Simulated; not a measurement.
The numbers below are computed, except where a source is named.
All-electron atom: the plutonium ion Pu80+ in [Ne] 3s2 3p2.

Code: a radial shooting solver on a logarithmic mesh with Libxc functionals. Model: Dirac Kohn-Sham, BLYP, spin-unpolarised, spherical densities, finite nucleus; open shells fill j = l - 1/2 first; Fermi nuclear charge, rms radius 5.8948 fm.

Energy parts (Ry):
part                       energy
total                 -41908.1484
kinetic                55229.5492
electron-nucleus      -99807.2331
Hartree                 3115.1670
exchange-correlation    -445.6315

Orbitals (lengths in bohr, moments of r in powers of bohr; <r^-3> diverges for s and p1/2; r(max) is where P^2 peaks):
orbital  occ.  eigenvalue (Ry)    r(max)  <r^-3>  <1/r>
1s1/2       2        -9529.624  0.007816       -  127.3
2s1/2       2        -2234.056   0.04675       -  32.71
2p1/2       2        -2184.471   0.03310       -  32.65
2p3/2       4        -1863.976   0.04214   39290  23.65
3s1/2       2        -901.5284    0.1271       -  12.83
3p1/2       2        -883.4122    0.1168       -  12.74
3p3/2       0        -795.8257    0.1326   11810  10.26
3d3/2       0        -773.7872   0.09992    2172  10.10
3d5/2       0        -754.7463    0.1041    1653  9.604
4s1/2       0        -480.7299    0.2545       -  6.567

The highest occupied level is 3p1/2 at -12019.4 eV. Summed over all electrons, <r^2> = 0.1031 bohr^2, which gives a Langevin (diamagnetic) susceptibility term of -0.0816 x 10^-6 cm^3/mol.

The run behind this needed 0.06 s of wall time on one thread (processor not recorded).
